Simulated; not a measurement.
Task: All-electron atom: Rn II in [Hg] 6p(up 2.75, down 2.25) (fractional occupations, a model configuration). Method: non-relativistic Kohn-Sham, r2SCAN, spin-polarised, spherical densities, point nucleus; meta-GGA in the generalised Kohn-Sham scheme; relativity is left out, which matters for an element this heavy; computed with a radial shooting solver on a logarithmic mesh with Libxc functionals. Some entries of the table are withheld. Estimate them.

orbital  occ.  eigenvalue (hartree)  <r> (bohr)  <r^2> (bohr^2)
1s up       1             -3210.564     0.01759       0.0004136
1s down     1             -3210.563     0.01759       0.0004136
2s up       1             -548.8688     0.07383        0.006386
2s down     1             -548.8688     0.07383        0.006386
2p up       3             -529.3820     0.06233        0.004701
2p down     3             -529.3816     0.06233        0.004701
3s up       1             -134.5591      0.1848         0.03890
3s down     1             -134.5589      0.1848         0.03890
3p up       3             -125.2021      0.1756         0.03565
3p down     3             -125.2018      0.1756         0.03565
3d up       5             -107.7591      0.1528         0.02721
3d down     5             -107.7588      0.1528         0.02721
4s up       1             -32.08065      0.3994          0.1795
4s down     1             -32.08015      0.3994          0.1795
4p up       3             -27.85382      0.4008          0.1820
4p down     3             -27.85324      0.4008          0.1820
4d up       5             -20.03436      0.4016          0.1855
4d down     5             -20.03371      0.4016          0.1854
4f up       7              -9.37136      0.3995          0.1882
4f down     7              -9.37065      0.3994          0.1882
5s up       1              -6.37450      0.8606          0.8271
5s down     1              -6.37304      0.8607          0.8272
5p up       3              -4.85495      0.9096             (1)
5p down     3              -4.85365      0.9096             (2)
5d up       5              -2.29033       1.061           1.286
5d down     5              -2.28829       1.060           1.283
6s up       1              -0.96165       2.079             (3)
6s down     1              -0.94604       2.080             (4)
6p up    2.75              -0.60278       2.399           6.478
6p down  2.25              -0.58768       2.405           6.521

Result: 
(1) 5p up <r^2> (bohr^2): 0.9287
(2) 5p down <r^2> (bohr^2): 0.9286
(3) 6s up <r^2> (bohr^2): 4.840
(4) 6s down <r^2> (bohr^2): 4.848

Cost: the calculation behind this needed 0.21 s of wall time on one thread (processor not recorded).
